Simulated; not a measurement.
Program: an electronic-structure code. Geometries: PBE0-D4/def2-TZVP. ΔE: electronic, gas phase. CCSD(T)/CBS is the MP2 limit (def2-TZVPP, def2-QZVPP) plus CCSD(T) − MP2 in def2-TZVPP, frozen cores. This one scheme is used for every species. DFT in def2-TZVPP. HSE06 is defined as in plane-wave codes. For Ga, Ge outer-core shells are correlated without core-valence functions, which leaves a few kJ/mol of doubt a bond. Scalar relativity is left out up to krypton. Each species was taken in one conformer, which may not be the lowest.

Consider the ligand exchange at a Ga–C bond: `[Cl][GaH][CH2][GeH3]` + CH₃SH → `C[S][GaH][Cl]` + `[CH3][GeH3]`.

```json
{"level": "PBE-D4", "ΔE (kJ/mol)": "-96.2", "difference from CCSD(T)/CBS": "-7.3"}
{"level": "BLYP-D4", "ΔE (kJ/mol)": "-96.6", "difference from CCSD(T)/CBS": "-7.7"}
{"level": "PBE0-D4", "ΔE (kJ/mol)": "-95.0", "difference from CCSD(T)/CBS": "-6.1"}
{"level": "r2SCAN0-D4", "ΔE (kJ/mol)": "-96.7", "difference from CCSD(T)/CBS": "-7.8"}
{"level": "r2SCAN0", "ΔE (kJ/mol)": "-96.9", "difference from CCSD(T)/CBS": "-8.0"}
{"level": "HSE06", "ΔE (kJ/mol)": "-95.2", "difference from CCSD(T)/CBS": "-6.3"}
{"level": "BHLYP", "ΔE (kJ/mol)": "-95.5", "difference from CCSD(T)/CBS": "-6.6"}
{"level": "HF/def2-SVP", "ΔE (kJ/mol)": "-97.5", "difference from CCSD(T)/CBS": "-8.6"}
{"level": "CCSD(T)/def2-TZVPP", "ΔE (kJ/mol)": "-88.2", "difference from CCSD(T)/CBS": "0.7"}
{"level": "SCS-MP2/def2-QZVPP", "ΔE (kJ/mol)": "-88.7", "difference from CCSD(T)/CBS": "0.2"}
{"level": "CCSD(T)/CBS", "ΔE (kJ/mol)": "-88.9", "difference from CCSD(T)/CBS": "0"}
```

Largest T1 diagnostic among the species: 0.012.

Leaving LDA and LC-ωPBE aside and taking each functional with its dispersion term where it has one, the values, not all of them listed here, spread over 8.6 kJ/mol, from B97M-V to ωB97X-V. In def2-TZVPP, CCSD(T) changes the Hartree–Fock value by +6.6 kJ/mol (the triples alone add −1.1 kJ/mol) and MP2 changes it by +5.2 kJ/mol.

CCSD(T)/CBS has its own doubt, a few kJ/mol and more with outer-core shells, so smaller differences from it don't rank the levels.

Wall times of runs on species here (6 to 10 atoms): BLYP-D4/def2-TZVPP single point (4 runs), 0.3 to 2.7 s each on 2 to 4 threads; LC-wPBE/def2-TZVPP single point (3 runs), 0.4 to 3.7 s each on 4 threads; r2SCAN0-D4/def2-TZVPP single point (4 runs), 0.6 to 7.5 s each on 2 to 4 threads; B97M-V/def2-TZVPP single point (4 runs), 0.9 to 13 s each on 2 to 4 threads; MP2/def2-QZVPP single point (3 runs), 18 to 29 s each on 2 to 4 threads; PBE0-D4/def2-TZVP vibrational analysis (4 runs), 7.5 s to 3.1 min each on 2 to 4 threads. They ran on Arm Neoverse V1 or Intel Xeon 6975P-C (where recorded). Some hosts were shared, so the times are rough. The program was a development build.
